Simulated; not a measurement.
The gradient vanishes at this geometry of F3H3Si3.

```xyz
9

F      0.7032     2.3992     0.0534
Si     0.4082     0.9381    -0.5567
Si    -1.6564     0.1436     0.2675
Si     1.8467    -0.6960    -0.1375
F     -1.6993    -1.4252    -0.0762
F      3.4311    -0.5199    -0.0405
H     -2.7950     0.7873    -0.4357
H     -1.8361     0.3262     1.7298
H      1.5823    -1.9400    -0.9100
```
Charge 0, spin multiplicity 1.

Problem. Minimum or saddle, according to PBE0/def2-TZVP, restricted?

Solution. Minimum. Modes (cm⁻¹): 44, 60, 85, 110, 198, 202 (the lowest ones). Another start of this set ends 20.5 kcal/mol lower at this level (F[Si@H]1[SiH2][Si]1(F)F; C1).
